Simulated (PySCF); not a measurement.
C$_{3}$H$_{9}$OSi, charge -1, singlet, at a GFN2-xTB geometry (a state made from the parent by changing its charge) (in this run its highest filled SCF level lies above zero, so its values depend strongly on the basis, on diffuse functions most of all). Base run: HF/STO-3G (PySCF).

PySCF was given this input:
```python
from pyscf import gto, scf

mol = gto.M(
    atom='''
C    -0.59511125    1.47704196   -0.91929580
Si    0.04681583    0.06294566    0.22966440
C     1.54044299   -0.63845232   -0.77480910
C    -1.29351204   -1.30673132   -0.01396323
O     0.34393828    0.46243812    1.68725803
H    -0.79483225    1.16009724   -1.94158935
H    -1.51677633    1.89790222   -0.52136093
H     0.13130142    2.28653779   -0.96382848
H     1.93975327   -1.52615906   -0.28750007
H     1.29532093   -0.91042244   -1.80017438
H     2.34590608    0.09273565   -0.81399341
H    -1.47838531   -1.56449408   -1.05550380
H    -2.24102937   -0.98891617    0.41748374
H    -0.99910443   -2.21917530    0.50150953
''',
    basis='sto-3g',
    charge=-1,
    verbose=4,
)

mf = scf.RHF(mol)
mf.kernel()
```

Variants of this job, named by their change:

```json
[
 {"change": "base", "ΔE vs base (kcal/mol)": "0.000", "<S^2>": "0.000", "SCF cycles": "9", "outcome": "converged"},
 {"change": "charge = -1; multiplicity = 3", "ΔE vs base (kcal/mol)": "161.4", "<S^2>": "2.023", "SCF cycles": "36", "outcome": "converged"},
 {"change": "charge = 0; multiplicity = 2", "ΔE vs base (kcal/mol)": "-110.4", "<S^2>": "0.755", "SCF cycles": "16", "outcome": "converged"},
 {"change": "charge = -1; multiplicity = 5; reference = restricted open-shell", "ΔE vs base (kcal/mol)": "(withheld)", "<S^2>": "6.000", "SCF cycles": "40", "outcome": "converged"},
 {"change": "charge = -2; multiplicity = 2", "ΔE vs base (kcal/mol)": "452.4", "<S^2>": "0.768", "SCF cycles": "13", "outcome": "converged"},
 {"change": "charge = -1; multiplicity = 5", "ΔE vs base (kcal/mol)": "-", "<S^2>": "-", "SCF cycles": "50", "outcome": "not converged"},
 {"change": "charge = 1; multiplicity = 1", "ΔE vs base (kcal/mol)": "124.6", "<S^2>": "0.000", "SCF cycles": "32", "outcome": "converged"},
 {"change": "charge = 0; multiplicity = 4", "ΔE vs base (kcal/mol)": "121.5", "<S^2>": "3.771", "SCF cycles": "15", "outcome": "converged"},
 {"change": "reference = unrestricted", "ΔE vs base (kcal/mol)": "0.000", "<S^2>": "0.000", "SCF cycles": "11", "outcome": "converged"}
]
```

Problem. Complete the blank.

Solution. 
- charge = -1; multiplicity = 5; reference = restricted open-shell, ΔE vs base (kcal/mol): 415.1

Open shells are given as the SCF converged; they aren't shown to be the lowest states, and a large step between rows can be another state.

All states are at the same geometry, so the differences are vertical. Another spin state of an ion may lie lower. Anions depend strongly on diffuse functions, and one that lies above the neutral species isn't bound at this level. A row whose <S^2> is well above S(S+1) is a mixture of spin states.
